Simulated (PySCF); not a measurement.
B(H)2(Cl)(HNMe2) (C₂H₉BClN), SMILES BCl.CNC (of its parts, which are bonded in the computed structure), neutral, multiplicity 1.

Coordinates come from a B3LYP-D3(BJ)/def2-SVP optimisation. The structure was generated by enumeration; whether it is a known compound was not checked.

Vertical ionisation energy (IE) and electron affinity (EA) in eV. Rows of orbital energies are one-electron estimates. Where ΔSCF, EOM or ADC give a negative EA the extra electron is unbound and the value depends on the basis.

| level | IE | EA |
|---|---|---|
| −ε(HOMO), −ε(LUMO), B3LYP/def2-TZVP (PySCF) | 6.89 | 0.02 |
| −ε(HOMO), −ε(LUMO), PBE/def2-TZVP (PySCF) | 5.78 | 0.53 |
